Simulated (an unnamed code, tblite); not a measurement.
Forces on the cluster SiC4 at its r2SCAN-D4/def2-SVP geometry. The state is a singlet with charge 0.

The xTB rows come from tblite. The restricted singlet is unstable towards broken spin symmetry in Hartree–Fock (as tested in another run); at PBE-D4/def2-TZVP this wasn't settled. Another isomer (singlet) lies 1.31 eV lower at PBE0-D4/def2-TZVP; other spin states weren't run for this one.

GFN1-xTB (tblite), largest force 1.50 eV/Å:

```xyz
5
positions Å, forces eV/Å
Si    0.868   -0.427    1.183   -0.086   -0.969   -0.293
C    -0.381    0.942    1.042    0.092   -0.016   -0.622
C    -0.312    0.605   -0.209   -0.485   -0.038   -0.572
C    -0.085   -0.066   -1.444   -0.240    0.279    0.396
C    -0.090   -1.054   -0.572    0.720    0.743    1.092
```

GFN2-xTB (tblite), largest force 2.01 eV/Å:

```
Si 0.634 -1.235 0.141
C -0.290 0.287 -0.042
C -0.546 -0.101 -1.935
C -0.153 1.051 0.554
C 0.355 -0.002 1.281
```

PBE-D4/def2-TZVP (unnamed code), largest force 0.18 eV/Å:

```
Si 0.050 -0.007 -0.040
C -0.044 0.019 0.032
C -0.024 0.077 0.024
C 0.069 0.065 -0.090
C -0.050 -0.154 0.074
```

Wall time with 5 atoms in the input: PBE-D4/def2-TZVP single point in the unnamed code, 0.6 s on 4 threads, on Intel Xeon 6975P-C. Time covers all that its run computed. The hosts were shared with other jobs. The unnamed code was a development build.
